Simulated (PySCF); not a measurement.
Species: C2H5F3N2OSi2.
InChI=1S/C2H5F3N2OSi2/c3-2(4,5)1(8)10-6-9-7-10/h6-7,10H,9H2

Torsions of this conformer, `[O:1]=[C:2]([SiH:3]1[NH:4][SiH2:5][NH:6]1)[C:7]([F:8])([F:9])[F:10]`: O1–C2–Si3–N4 11°, O1–C2–C7–F8 -105°.

The closed-shell ground state was solved at several levels (PySCF, density fitting, gas phase, non-relativistic). Geometry: PBE0-D3(BJ)/def2-SVP, one conformer, isolated molecule.

```tsv
level	basis functions	HOMO (eV)	LUMO (eV)	gap (eV)	dipole (D)
CAM-B3LYP/def2-SVPD	260	-8.82	-1.15	7.67	2.56
PBE0/pcSseg-1	209	-7.32	-2.19	5.13	2.33
```

Problem. Estimate the row for KT2/pcSseg-1, a basis of 209 functions; the other rows only guide the guess.

Solution. HOMO -5.98 eV, LUMO -3.21 eV, gap 2.77 eV, dipole 2.22 D.

Problem. Over all these levels, which gives the widest orbital gap and which the narrowest?

Solution. CAM-B3LYP/def2-SVPD (range-separated hybrid) has the widest, 7.67 eV, and KT2/pcSseg-1 (GGA) the narrowest, 2.77 eV. Functional and basis both differ between the two, so the spread mixes both effects.

Problem. How far do the dipole and the HOMO energy spread over the levels?

Solution. The dipole runs from 2.22 to 2.56 D (mean 2.37 D) and the HOMO from -8.82 to -5.98 eV.

Wall times with 15 atoms in the input: PBE0/pcSseg-1 NMR shielding, 40 s; KT2/pcSseg-1 NMR shielding, 45 s; TDDFT CAM-B3LYP/def2-SVPD, 9 min. They ran on one thread of Arm Neoverse V2. This isn't a like-for-like benchmark. The hosts were shared, so the times are rough.
